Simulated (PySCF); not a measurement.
The geometry has C5v symmetry (within 0.05 Å) and had no frequency check at the DFT level, so a distortion to lower symmetry isn't ruled out.

Delta-SCF ions had no search for a lower state. 

Z-matrix (Å, degrees):
```
B
H 1 1.2194
B 1 1.7794 2 120.95
H 3 1.2234 1 118.93 2 -1.99
B 1 1.7794 2 120.95 3 74.59
H 5 1.2234 1 118.93 2 1.99
B 5 1.7794 6 118.94 1 -70.09
H 7 1.2194 5 120.95 6 -1.99
B 7 1.7794 8 120.95 5 74.59
H 9 1.2234 7 118.93 8 1.99
B 3 1.7794 4 118.94 1 70.09
H 11 1.2194 3 120.95 4 1.99
B 11 1.7794 12 120.95 3 -74.59
H 13 1.2234 11 118.93 12 -1.99
B 9 1.7794 10 118.93 7 -70.08
H 15 1.2194 9 120.95 10 -1.99
B 15 1.7794 16 120.95 9 74.58
H 17 1.2234 15 118.93 16 2.00
B 17 1.7794 18 118.93 15 -70.08
H 19 1.2194 17 120.95 18 -2.00
B 11 1.7829 12 120.96 3 142.70
H 21 1.2182 11 121.44 12 0.00
Al 17 2.1392 18 116.16 19 -144.96
H 23 1.6108 17 132.66 18 0.00
```
Charge -2, spin multiplicity 1.

Q: Estimate the total energy, HOMO and vertical detachment energy (Delta-SCF) that PySCF with ωB97X-D3(BJ)/def2-SVPD // PBE0-D3(BJ)/def2-SVP returns for this input.

A: 
| Quantity | Value |
|---|---|
| total energy | -523.3247 Ha |
| HOMO | -1.30 eV |
| vertical detachment energy (Delta-SCF) | 0.83 eV |
